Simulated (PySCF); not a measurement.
## Deuteron quadrupole couplings in `C#C[Si@H](P)[Si](F)(F)F`

Species: C2H4F3PSi2.
Structure used (GFN2-xTB), in Å, numbered top down from 1:
```
atom  x, y, z in Å
C1     0.336    2.604    0.871
C2     0.109    1.599    0.249
Si3   -0.332    0.036   -0.651
P4    -2.334   -0.778   -0.018
Si5    1.383   -1.439   -0.339
F6     1.687   -1.936    1.141
F7     1.274   -2.809   -1.140
F8     2.795   -0.886   -0.813
H9     0.549    3.487    1.403
H10   -0.459    0.397   -2.076
H11   -2.068   -0.743    1.343
H12   -2.939    0.468    0.003
```

Level: PBE0/pcSseg-1 (PySCF, non-relativistic); Q(2H) = 0.00286 b; rigid geometry, the same for H and D, with no vibrational averaging.

Question: Rank these positions by the coupling χzz of a deuteron there, largest first.
A. H9 (alkyne hydrogen)
B. H11 (P–H hydrogen)
C. H10 (Si–H hydrogen)

Answer: A (258 kHz), B (140 kHz), C (103 kHz).

Q: Give the electric field gradient Vzz (the principal value of largest size), its asymmetry and the 2H coupling at each hydrogen.

A: 
```
atom  bonded to  bond length (Å)  Vzz (au)     η  χzz (kHz)
  H9         C1            1.053    0.3841  0.00        258
 H10        Si3            1.475    0.1527  0.00        103
 H11         P4            1.387    0.2077  0.08        140
 H12         P4            1.385    0.2106  0.08        142
```

Q: Average by the element that carries the hydrogen.

A: on C: 258 kHz over 1 position, mean bond length 1.053 Å; on Si: 103 kHz over 1 position, mean bond length 1.475 Å; on P: 141 kHz over 2 positions, mean bond length 1.386 Å.

Isolated species at its GFN2-xTB geometry (one conformer only). GFN2-xTB bond lengths can be off by several hundredths of an ångström, more for odd bonds, and the gradients follow them. With a basis this small, the couplings can be 20 % off.

Time and hardware: the PBE0/pcSseg-1 NMR shielding run behind this (12 atoms in its input) took 44 s (wall time) on one thread of Arm Neoverse N1, with a peak memory of 0.81 GiB. The host was shared with other jobs, which can slow a run.
